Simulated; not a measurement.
Polarisability of neutral neptunium, [Rn] 5f4 6d1 7s2, at imaginary frequency. Calculated with a radial shooting solver on a logarithmic mesh with Libxc functionals: scalar-relativistic Kohn-Sham, LB94 model potential, spin-polarised, spherical densities, finite nucleus; open shells are filled with parallel spins first (spin-orbit coupling, left out, can overturn this in heavy ions); Fermi nuclear charge, rms radius 5.7436 fm. Response by self-consistent Sternheimer equations with the Hartree and adiabatic LDA kernel, the relativistic mass of each level held fixed and spin-orbit coupling left out.

| w (hartree) | alpha1(iw) (bohr^3) |
|---|---|
| 0.00266 | 108.1 |
| 0.0143 | 107.2 |
| 0.0360 | 102.8 |
| 0.0697 | 91.23 |
| 0.118 | 72.37 |
| 0.186 | 51.38 |
| 0.280 | 33.95 |
| 0.413 | 21.87 |
| 0.605 | 14.06 |
| 0.892 | 8.949 |
| 1.35 | 5.437 |
| 2.12 | 3.009 |
| 3.59 | 1.435 |
| 6.94 | 0.5260 |
| 17.5 | 0.1165 |

Static values: alpha1 = 108.1 bohr^3 (16.02 angstrom^3; uncoupled 204.8). Recommended static value: 151 bohr^3 (Schwerdtfeger and Nagle, 2023 table).

Timing: the run behind this took 6.5 s (wall time) on one thread (processor not recorded).
